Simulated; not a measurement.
Gas-phase electronic energies from the program, PBE0-D4/def2-TZVP geometries. CCSD(T)/CBS is the MP2 limit (def2-TZVPP, def2-QZVPP) plus CCSD(T) − MP2 in def2-TZVPP, frozen cores. def2 core potentials past Kr. For Cd, In outer-core shells are correlated without core-valence functions, which leaves a few kJ/mol of doubt a bond. Each species was taken in one conformer, which may not be the lowest.

Consider the redistribution: `C[O][Cd][NH2]` + `C[S][In]([Cl])[Cl]` → `C[S][Cd][NH2]` + `C[O][In]([Cl])[Cl]`.

```csv
species,CCSD(T)/CBS(def2) energy (Eh)
`C[O][Cd][NH2]`,-338.62994
`C[S][In]([Cl])[Cl]`,-1547.13996
`C[S][Cd][NH2]`,-661.27260
`C[O][In]([Cl])[Cl]`,-1224.50245
```

Work out ΔE.

ΔE = (-661.27260) + (-1224.50245) − (-338.62994) − (-1547.13996) = -0.00515 Eh = -13.5 kJ/mol.

Largest T1 diagnostic among the species: 0.016.

From BLYP to BHLYP (50 % exact exchange), in def2-TZVPP and without D4, ΔE moves by −4.6 kJ/mol. In def2-TZVPP, CCSD(T) changes the Hartree–Fock value by +6.8 kJ/mol (the triples alone add +0.3 kJ/mol) and MP2 changes it by +6.2 kJ/mol.

Wall times of runs on species here (8 to 9 atoms): PBE0-D4/def2-TZVPP single point (4 runs), 2 to 4.4 s each; CCSD(T)/def2-TZVPP single point (4 runs), 3.3 to 4.1 min each. They ran on 4 threads of Arm Neoverse V1 or Arm Neoverse V2. The hosts were shared with other jobs. The program was a development build.
